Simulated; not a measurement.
Results of a calculation; reference values are marked as such.
Ds, 110 electrons, occupied as [Rn] 5f14 6d9 7s1 (a chosen configuration; the ground configuration is not known). Code: a radial shooting solver on a logarithmic mesh with Libxc functionals. Model: scalar-relativistic Kohn-Sham, BLYP, spin-unpolarised, spherical densities, finite nucleus; Fermi nuclear charge, rms radius 6.05 fm (estimated from 0.836 A^(1/3) + 0.57 fm).

Local quantities along the radius. ELF = 1/(1 + alpha^2) is the electron localisation function; alpha = (tau - tau_W)/tau_unif compares the Pauli kinetic energy density with that of the uniform gas; 4 pi r^2 rho is in e/bohr; -r V(r) is the screened charge that the Kohn-Sham potential presents (atomic units). tau is taken from the large components.

r (bohr)	ELF	alpha	4 pi r^2 rho	-r V(r)
0.001004	1.000	0.01821	61.13	109.2
0.001371	0.999	0.02410	82.16	108.8
0.001873	0.999	0.03371	106.8	108.4
0.002559	0.997	0.05067	132.9	107.8
0.003496	0.993	0.08352	156.2	107.0
0.004776	0.977	0.1541	170.3	105.9
0.006524	0.907	0.3205	170.0	104.5
0.008985	0.658	0.7217	156.2	102.7
0.01227	0.371	1.303	144.6	100.4
0.01677	0.382	1.273	157.8	97.48
0.02291	0.636	0.7572	199.6	93.87
0.0313	0.754	0.5713	229.2	89.39
0.04276	0.571	0.8661	206.2	83.94
0.05841	0.348	1.368	181.4	77.47
0.0798	0.598	0.8205	216.5	70.07
0.109	0.657	0.7226	213.4	61.72
0.1501	0.338	1.400	155.4	52.44
0.2051	0.615	0.7906	174.1	43.20
0.2802	0.635	0.7589	138.0	34.20
0.3828	0.291	1.561	72.56	25.92
0.523	0.632	0.7623	71.96	18.57
0.7145	0.537	0.9292	49.88	12.29
0.9761	0.452	1.101	27.00	7.669
1.333	0.539	0.9247	15.24	4.526
1.822	0.460	1.084	7.451	2.537
2.509	0.350	1.362	3.045	1.405
3.427	0.198	2.014	0.9573	0.8363
4.682	0.048	4.471	0.1866	0.5494
6.397	0.003	17.08	0.01843	0.3231
8.739	0.000	126.8	0.0007496	0.1898

On this mesh the ELF has minima near r = 0.014, 0.058, 0.15, 0.38, 0.84 bohr, which separate the shells, and maxima near 0.031 (0.75), 0.094 (0.69), 0.24 (0.70), 0.52 (0.63), 1.3 (0.54).

Self-consistent cycle (total energy in hartree, residual of the potential): 1: -44674.75351, 2e+01; 2: -44679.59035, 1e+01; 3: -44677.01592, 2e+00; 4: -44675.88656, 2e-01; 5: -44675.89832, 1e-02; 6: -44675.89782, 8e-03; 7: -44675.90017, 4e-03; 8: -44675.90017, 2e-04; 9: -44675.90020, 6e-04; 10: -44675.90020, 1e-04; 11: -44675.90020, 1e-05; 12: -44675.90020, 1e-07; 13: -44675.90020, 2e-08; 14: -44675.90020, 8e-09.

Time and hardware: the run behind this needed 0.24 s of wall time on one thread (processor not recorded).
